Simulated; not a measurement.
Pa II, 90 electrons, occupied as [Rn] 5f2 6d2 (not the ground configuration). Calculated with a radial shooting solver on a logarithmic mesh with Libxc functionals: scalar-relativistic Kohn-Sham, r2SCAN, spin-polarised, spherical densities, finite nucleus; open shells are filled with parallel spins first (spin-orbit coupling, left out, can overturn this in heavy ions); meta-GGA in the generalised Kohn-Sham scheme; Fermi nuclear charge, rms radius 5.6995 fm.

Normalised radial functions P(r) = r R(r), r in bohr:

r,5d down,6p up,5f up
0.0006435,0.0000,0.0010,0.0000
0.0008791,0.0000,0.0016,0.0000
0.001201,0.0000,0.0027,0.0000
0.001641,0.0001,0.0044,0.0000
0.002242,0.0002,0.0072,0.0000
0.003062,0.0005,0.0118,0.0000
0.004184,0.0011,0.0190,0.0000
0.005715,0.0024,0.0303,0.0000
0.007808,0.0054,0.0473,0.0000
0.01067,0.0119,0.0713,0.0001
0.01457,0.0256,0.1018,0.0004
0.01991,0.0533,0.1343,0.0012
0.0272,0.1050,0.1556,0.0033
0.03716,0.1917,0.1425,0.0092
0.05076,0.3136,0.0692,0.0239
0.06935,0.4361,-0.0649,0.0568
0.09474,0.4649,-0.1942,0.1210
0.1294,0.2700,-0.1877,0.2228
0.1768,-0.1757,0.0267,0.3391
0.2416,-0.6129,0.2765,0.3974
0.33,-0.5758,0.2193,0.2972
0.4509,0.1002,-0.1872,-0.0033
0.616,0.9300,-0.4584,-0.4116
0.8415,1.2230,-0.1495,-0.7330
1.15,0.8812,0.4942,-0.8283
1.571,0.3889,0.8568,-0.7179
2.146,0.1035,0.7205,-0.5113
2.931,0.0153,0.3676,-0.3070
4.005,0.0010,0.1121,-0.1542
5.471,0.0000,0.0182,-0.0609
7.474,0.0000,0.0013,-0.0167
10.21,0.0000,0.0000,-0.0027

5d down: eigenvalue -98.678 eV, 2 radial nodes at r = 0.159, 0.435 bohr, <r> = 0.906 bohr, 90 % of the charge inside 1.32 bohr. 6p up: eigenvalue -28.499 eV, 4 radial nodes at r = 0.0604, 0.172, 0.397, 0.908 bohr, <r> = 1.87 bohr, 90 % of the charge inside 2.71 bohr. 5f up: eigenvalue -7.314 eV, 1 radial node at r = 0.450 bohr, <r> = 1.61 bohr, 90 % of the charge inside 2.69 bohr.

The calculation behind this took 0.39 s of wall time on one thread (processor not recorded).
